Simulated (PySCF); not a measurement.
**Levels of Sg(87+) from EOM-EA-GCCSD**

Reference: closed-shell Sg(88+), [Ar]; one electron is added. Calculated with PySCF 2.14, two-component X2C-1e with screened spin-orbit coupling, an even-tempered Gaussian basis (16 s from 14 bohr⁻², ratio 2.6; 15 p from 18 bohr⁻², ratio 2.6; 5 d from 19 bohr⁻², ratio 2.8; 3 f from 270 bohr⁻², ratio 2.8); frozen [Ne]; the 56 highest virtual spinors dropped; of the others 54 kept and the rest restored at second order. No Breit or QED terms. Binding energies in eV.

| level | Koopmans |
| --- | --- |
| 3d3/2 | 12981.9 |
| 3d5/2 | 12582.4 |

Q: How does correlation move these levels?

A: 3d3/2: second order 12983.5, EOM-CCSD 12983.3; 3d5/2: second order 12583.5, EOM-CCSD 12583.3.

For comparison, the ionisation energy of Sg(87+) is 12990 ± 250 eV (theoretical estimate listed by NIST; NIST Atomic Spectra Database, ionization energies).

Only part of the computed levels is shown.
